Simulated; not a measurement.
def2 core potentials replace the inner electrons of Sn.

Species: adamantane-like cage (HSn)3(cyclopentylSn)O6 (charge 0, multiplicity 1).

Question: Give a relaxed geometry from B3LYP-D3(BJ)/def2-SVP run with an electronic-structure code.

Answer: One answer among several that fit: the end point of this relaxation, one of several conformers.
Bond lengths (Å): Sn1–O5 2.007, Sn1–O6 2.002, Sn1–O7 2.002, Sn1–C14 2.146, Sn2–O5 1.988, Sn2–O9 1.995, Sn2–O10 1.996, Sn2–H11 1.701, Sn3–O6 1.991, Sn3–O8 1.995, Sn3–O10 1.994, Sn3–H12 1.701, Sn4–O7 1.991, Sn4–O8 1.995, Sn4–O9 1.994, Sn4–H13 1.701, C14–C15 1.538, C14–C18 1.536, C14–H19 1.102, C15–C16 1.549, C15–H20 1.102, C15–H21 1.100, C16–C17 1.556, C16–H22 1.101, C16–H23 1.100, C17–C18 1.545, C17–H24 1.101, C17–H25 1.100, C18–H26 1.100, C18–H27 1.103. Angles (°): O5–Sn1–O6 104.1, O5–Sn1–O7 104.1, O5–Sn1–C14 109.0, O6–Sn1–O7 103.9, O6–Sn1–C14 117.3, O7–Sn1–C14 117.0, O5–Sn2–O9 104.8, O5–Sn2–O10 104.8, O5–Sn2–H11 114.6, O9–Sn2–O10 104.6, O9–Sn2–H11 113.5, O10–Sn2–H11 113.5, O6–Sn3–O8 104.8, O6–Sn3–O10 105.0, O6–Sn3–H12 114.2, O8–Sn3–O10 104.6, O8–Sn3–H12 113.6, O10–Sn3–H12 113.6, O7–Sn4–O8 104.8, O7–Sn4–O9 105.0, O7–Sn4–H13 114.2, O8–Sn4–O9 104.6, O8–Sn4–H13 113.6, O9–Sn4–H13 113.6, Sn1–O5–Sn2 119.0, Sn1–O6–Sn3 118.8, Sn1–O7–Sn4 118.8, Sn3–O8–Sn4 118.1, Sn2–O9–Sn4 118.2, Sn2–O10–Sn3 118.2, Sn1–C14–C15 112.2, Sn1–C14–C18 112.3, Sn1–C14–H19 107.4, C15–C14–C18 103.3, C15–C14–H19 110.9, C18–C14–H19 110.7, C14–C15–C16 103.7, C14–C15–H20 109.6, C14–C15–H21 112.9, C16–C15–H20 110.0, C16–C15–H21 113.3, H20–C15–H21 107.3, C15–C16–C17 106.1, C15–C16–H22 110.4, C15–C16–H23 111.1, C17–C16–H22 110.4, C17–C16–H23 112.2, H22–C16–H23 106.7, C16–C17–C18 105.9, C16–C17–H24 110.2, C16–C17–H25 112.6, C18–C17–H24 109.7, C18–C17–H25 111.7, H24–C17–H25 106.8, C14–C18–C17 103.0, C14–C18–H26 113.2, C14–C18–H27 109.7, C17–C18–H26 113.4, C17–C18–H27 110.1, H26–C18–H27 107.4.
